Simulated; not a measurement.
`O[SiH](F)C[SiH3]` + `O[SiH](O)O` → `O[SiH](O)O[SiH](O)F` + `C[SiH3]`  (ligand exchange at the Si–C bond)

Calculated with an electronic-structure code (gas phase, PBE0-D4/def2-TZVP geometries, no zero-point term in ΔE). CCSD(T)/CBS adds triple-zeta CCSD(T) − MP2 to the extrapolated MP2 energy (def2 sets, frozen cores). This one scheme is used for every species. DFT in def2-TZVPP. B3LYP here is the variant with VWN-RPA as its local correlation; programs differ in this. One conformer a species, not always the lowest.

`O[SiH](F)C[SiH3]`:

Cartesian coordinates in Å:
```
O 2.032 -1.660 0.727
Si 0.910 -0.976 -0.241
F 1.634 -0.190 -1.433
C -0.174 0.245 0.632
Si -1.464 1.089 -0.441
H 2.604 -1.097 1.250
H 0.158 -2.101 -0.829
H -0.686 -0.280 1.446
H 0.448 1.021 1.092
H -2.391 1.890 0.401
H -2.260 0.071 -1.178
H -0.811 1.989 -1.425
```

`O[SiH](O)O`:

Z-matrix (Å, degrees):
```
Si
O 1 1.641
O 1 1.633 2 105.0
O 1 1.630 2 114.4 3 -119.5
H 1 1.476 2 110.6 3 122.9
H 2 0.958 1 117.9 3 -173.6
H 3 0.958 1 116.6 2 25.4
H 4 0.959 1 117.6 2 72.3
```

`O[SiH](O)O[SiH](O)F`:

Z-matrix (Å, degrees):
```
Si
O 1 1.633
O 1 1.643 2 108.9
O 1 1.623 2 108.7 3 122.1
H 1 1.471 2 113.7 3 -119.8
H 2 0.960 1 117.7 3 29.6
Si 3 1.615 1 142.8 2 -6.7
H 4 0.958 1 118.2 2 -38.2
O 7 1.618 3 112.1 1 -136.5
F 7 1.603 3 105.9 1 -16.1
H 7 1.466 3 113.2 1 101.7
H 9 0.958 7 119.9 3 39.7
```

`C[SiH3]`:

```xyz
8

C    -0.659   -0.590   -0.439
Si    0.590    0.528    0.393
H    -1.638   -0.499    0.037
H    -0.346   -1.634   -0.376
H    -0.769   -0.331   -1.494
H     0.160    1.950    0.309
H     1.922    0.405   -0.258
H     0.739    0.172    1.830
```

| level | ΔE (eV) |
| --- | --- |
| r2SCAN-D4 | -1.34 |
| B3LYP-D4 | -1.38 |
| ωB97M-V | -1.33 |
| PBE0 | -1.26 |
| MP2/def2-TZVPP | -1.33 |
| SCS-MP2/def2-TZVPP | -1.37 |
| SCS-MP2/def2-QZVPP | -1.37 |
| MP2/CBS(def2) | -1.33 |

(1) What does CCSD(T)/CBS give? (An estimate is asked.)

Largest T1 diagnostic among the species: 0.012.

Results:

(1) The program gave: -1.33 eV. The listed levels differ from it by -0.01, -0.05, 0.00, 0.07, 0.00, -0.04, -0.04, 0.00 eV.

In def2-TZVPP, CCSD(T) changes the Hartree–Fock value by +0.20 eV (the triples alone add +0.03 eV) and MP2 changes it by +0.21 eV. From PBE to PBE0 (25 % exact exchange), in def2-TZVPP and without D4, ΔE moves by −0.05 eV.

CCSD(T)/CBS has its own doubt, a few kJ/mol and more with outer-core shells, so smaller differences from it don't rank the levels.

Wall times of runs on species here (8 to 12 atoms): B97M-V/def2-TZVPP single point (2 runs), 2.5 to 5.5 s each on 2 to 4 threads; B3LYP-D4/def2-TZVPP single point (4 runs), 0.9 to 13 s each on 2 to 4 threads, plus one NVIDIA H100 GPU for one of the runs; MP2/def2-QZVPP single point (3 runs), 11 to 50 s each on 2 to 4 threads, plus one NVIDIA H100 GPU for one of the runs; PBE0-D4/def2-TZVP vibrational analysis (2 runs), 18 to 90 s each on 2 to 4 threads. They ran on various AMD EPYC and Arm Neoverse processors (where recorded). Some hosts and some GPUs were shared with other jobs. The program was a development build.
